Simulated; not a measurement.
Two members of one family (Oligo(pyridine), silylethynyl ends), computed with an electronic-structure code in the gas phase. Binding counts from free atoms in the multiplicity of their measured ground term, without zero-point energy. The structures are stationary points that may keep the symmetry of their start.

First: C[Si](C)(C)C#Cc1ccc(-c2ccc(-c3ccc(C#C[Si](C)(C)C)nc3)nc2)nc1 (singlet, charge 0, r2SCAN-D4/def2-SVP geometry).

```xyz
57

C     4.759   -9.625    1.626
Si    2.954   -9.568    1.109
C     2.713  -10.423   -0.546
C     1.863  -10.352    2.423
C     2.462   -7.799    0.922
C     2.141   -6.619    0.787
C     1.762   -5.262    0.629
C     2.677   -4.268    0.221
C     2.243   -2.957    0.081
C     0.895   -2.638    0.345
C     0.358   -1.269    0.210
C    -0.981   -0.993    0.538
C    -1.474    0.297    0.405
C    -0.622    1.319   -0.064
C    -1.076    2.715   -0.237
C    -2.402    3.131   -0.028
C    -2.741    4.465   -0.215
C    -1.738    5.374   -0.612
C    -2.061    6.751   -0.814
C    -2.366    7.929   -0.980
Si   -2.764    9.711   -1.246
C    -1.770   10.724   -0.013
C    -4.606    9.961   -0.974
C    -2.288   10.162   -3.008
N    -0.461    4.990   -0.816
C    -0.155    3.712   -0.634
N     0.660    1.058   -0.377
C     1.125   -0.177   -0.245
N     0.023   -3.587    0.739
C     0.435   -4.837    0.876
H     5.098  -10.668    1.746
H     5.405   -9.145    0.872
H     4.916   -9.105    2.585
H     3.330   -9.955   -1.329
H     1.662  -10.373   -0.871
H     2.998  -11.487   -0.479
H     0.799  -10.300    2.139
H     1.979   -9.842    3.393
H     2.125  -11.414    2.563
H     3.717   -4.537    0.022
H     2.952   -2.189   -0.231
H    -1.610   -1.813    0.896
H    -2.514    0.505    0.669
H    -3.176    2.420    0.273
H    -3.764    4.816   -0.062
H    -2.026   10.451    1.023
H    -0.690   10.561   -0.148
H    -1.972   11.801   -0.141
H    -4.884   11.018   -1.126
H    -4.899    9.677    0.049
H    -5.198    9.352   -1.676
H    -2.502   11.225   -3.210
H    -1.214    9.990   -3.183
H    -2.849    9.557   -3.738
H     0.886    3.418   -0.805
H     2.177   -0.311   -0.526
H    -0.311   -5.575    1.198
```

```tsv
level	HOMO (eV)	LUMO (eV)	gap (eV)	binding per atom (eV)
PBE-D4/def2-SVP	-5.47	-3.00	2.46	5.05
PBE0-D4/def2-SVP	-6.34	-2.38	3.96	4.95
```

Second: C40H36N6Si2 (singlet, charge 0, r2SCAN-D4/def2-SVP geometry).

Cartesian coordinates in Å:
```
C -3.456 7.188 15.087
Si -2.651 5.491 15.126
C -3.639 4.319 16.213
C -0.877 5.615 15.729
C -2.640 4.816 13.407
C -2.641 4.371 12.262
C -2.643 3.856 10.940
C -3.784 3.252 10.373
C -3.725 2.766 9.074
C -2.527 2.886 8.341
C -2.395 2.392 6.956
C -3.472 1.898 6.200
C -3.258 1.446 4.904
C -1.960 1.496 4.359
C -1.660 1.034 2.989
C -2.646 0.651 2.064
C -2.276 0.217 0.797
C -0.909 0.163 0.458
C -0.436 -0.300 -0.863
C 0.924 -0.202 -1.208
C 1.354 -0.646 -2.451
C 0.417 -1.191 -3.354
C 0.789 -1.682 -4.696
C -0.171 -2.303 -5.516
C 0.190 -2.764 -6.774
C 1.519 -2.603 -7.216
C 1.977 -3.072 -8.540
C 1.132 -3.697 -9.474
C 1.645 -4.110 -10.698
C 3.011 -3.889 -10.974
C 3.560 -4.305 -12.226
C 3.995 -4.673 -13.314
Si 4.690 -5.202 -14.939
C 4.092 -3.999 -16.253
C 4.074 -6.938 -15.312
C 6.563 -5.175 -14.820
N 3.836 -3.291 -10.088
C 3.327 -2.904 -8.925
N 2.439 -2.004 -6.436
C 2.086 -1.564 -5.236
N -0.883 -1.298 -3.020
C -1.286 -0.872 -1.830
N 0.039 0.545 1.334
C -0.322 0.963 2.541
N -0.924 1.966 5.080
C -1.135 2.395 6.317
N -1.435 3.459 8.884
C -1.488 3.921 10.123
H -3.487 7.627 16.098
H -2.900 7.879 14.433
H -4.491 7.130 14.712
H -3.675 4.688 17.251
H -4.676 4.220 15.852
H -3.189 3.313 16.226
H -0.843 6.017 16.755
H -0.386 4.629 15.734
H -0.283 6.283 15.084
H -4.702 3.169 10.962
H -4.605 2.288 8.640
H -4.483 1.866 6.614
H -4.098 1.055 4.327
H -3.707 0.700 2.319
H -3.047 -0.065 0.077
H 1.616 0.224 -0.479
H 2.411 -0.573 -2.714
H -1.188 -2.409 -5.135
H -0.558 -3.249 -7.403
H 0.074 -3.865 -9.258
H 1.012 -4.596 -11.443
H 4.488 -4.278 -17.245
H 2.992 -3.990 -16.317
H 4.425 -2.972 -16.032
H 4.395 -7.650 -14.536
H 4.468 -7.290 -16.280
H 2.974 -6.969 -15.364
H 6.921 -5.862 -14.036
H 6.930 -4.166 -14.575
H 7.019 -5.483 -15.776
H 4.009 -2.419 -8.219
H 2.888 -1.082 -4.663
H -2.355 -1.007 -1.625
H 0.474 1.265 3.229
H -0.269 2.770 6.873
H -0.575 4.379 10.523
```

Estimate how these quantities change from the first to the second (second minus first).


```tsv
level	Δ HOMO (eV)	Δ LUMO (eV)	Δ gap (eV)	Δ binding per atom (eV)
PBE-D4/def2-SVP	0.09	-0.19	-0.29	0.24
PBE0-D4/def2-SVP	0.15	-0.20	-0.35	0.22
```

Time and hardware: 13 timed runs behind this (inputs of 57 to 84 atoms) took 5.5 s to 2 min of wall time each (median 18 s), on one NVIDIA H100 GPU, with 2 to 4 threads of AMD EPYC 7R13. Among them: PBE-D4/def2-SVP single point (5 runs), 7.5 to 19 s each; PBE0-D4/def2-SVP single point (5 runs), 5.5 to 32 s each; r2SCAN-D4/def2-SVP relaxation (2 runs), 81 s to 2 min each. Launch command of the longest: `dft run in.yaml --threads 4 --pin off --events-out ev --progress --plain --max-ram 66560MiB --backend cuda --devices 0, --max-vram 37GiB`. This isn't a like-for-like benchmark. The hosts and some GPUs were shared with other jobs. The program was a development build.
